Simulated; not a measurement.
S IV, configuration [Ne] 3s2 3p1.

Calculated with a radial shooting solver on a logarithmic mesh with Libxc functionals: non-relativistic Kohn-Sham, PBE, spin-polarised, spherical densities, point nucleus; open shells are filled with parallel spins first.

Energy parts (hartree):
total: -395.42611
kinetic: 394.98893
electron-nucleus: -921.68429
Hartree: 155.55271
exchange-correlation: -24.28347

Orbitals (lengths in bohr, moments of r in powers of bohr; r(max) is where P^2 peaks):
orbital  occ.  eigenvalue (hartree)    <r^2>   r(max)   <1/r>
1s up       1             -89.69750  0.01273  0.06371   15.56
1s down     1             -89.69034  0.01272  0.06371   15.56
2s up       1              -9.26572   0.2740   0.3896   3.052
2s down     1              -9.25823   0.2738   0.3897   3.052
2p up       3              -7.29067   0.2434   0.3258   2.961
2p down     3              -7.28048   0.2431   0.3260   2.960
3s up       1              -1.94129    2.648    1.346  0.9042
3s down     1              -1.87937    2.663    1.340  0.9058
3p up       1              -1.50652    3.179    1.443  0.8132
3p down     0              -1.44624    3.227    1.440  0.8110
3d up       0              -0.90749    4.637    1.622  0.6150
3d down     0              -0.85553    4.835    1.636  0.6073
4s up       0              -0.71181    13.46    3.295  0.3955

The highest occupied level is 3p up at -40.994 eV. Spin moment in Bohr magnetons: 1. For comparison, the ionisation energy in NIST's Atomic Spectra Database is 47.22 eV (semi-empirical). In exact Kohn-Sham theory the highest level is minus the ionisation energy, but local and semilocal functionals leave it too shallow, through self-interaction and a potential that decays too fast; potentials with the right tail come closer. The spin density at the nucleus is -0.1836 e/bohr^3 (1s -0.1276, 2s 0.0447, 3s -0.1007), a Fermi contact field of -9.63 T. The electron density at the nucleus is 2680 e/bohr^3. Virial ratio -V/T = 2.00111. Summed over all electrons, <r^2> = 10.52 bohr^2, which gives a Langevin (diamagnetic) susceptibility term of -8.33 x 10^-6 cm^3/mol.

The calculation behind this took 0.12 s of wall time on one thread (processor not recorded).
